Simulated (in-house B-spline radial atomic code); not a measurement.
## Ionising Th34+ with different functionals

Computed with a B-spline radial code for spherical atoms: scalar-relativistic (spin-free X2C) Hamiltonian, Fermi nucleus of rms radius 5.7848 fm, spin-polarised at highest spin, spherical fractional occupations for the functionals. The ionisation energy is the difference of two self-consistent energies, [Kr] 4d10 4f10 → [Kr] 4d10 4f9, without Breit or QED terms; ε is the level of the shell that loses the electron (its least bound occupied spin orbital). There is no spin-orbit coupling in this Hamiltonian.

Hybrids are left out here: with spherical fractional occupations of an open shell their exact exchange keeps a self-interaction that integer-occupation calculations don't have.

| method | rung | ΔSCF (eV) | -ε(4f) (eV) |
| --- | --- | --- | --- |
| LDA VWN5 | LDA | 1403.44 | 1371.77 |
| AM05 | GGA | 1403.10 | 1371.45 |
| PBEsol | GGA | 1402.90 | 1371.26 |
| RPBE | GGA | 1402.85 | 1371.22 |
| TPSS | meta-GGA | 1402.12 | 1370.56 |

(1) How do they compare with the NIST value?

## Answers

(1) NIST lists 1380 eV ± 70 (tabulated theory, ground level to ground level). Errors run from +22.12 to +23.44 eV; all lie within about twice that uncertainty, so the table can't rank the methods.

Timing: 5 timed runs behind this needed 0.18 to 0.35 s of wall time each (median 0.22 s), on one thread (processor not recorded).
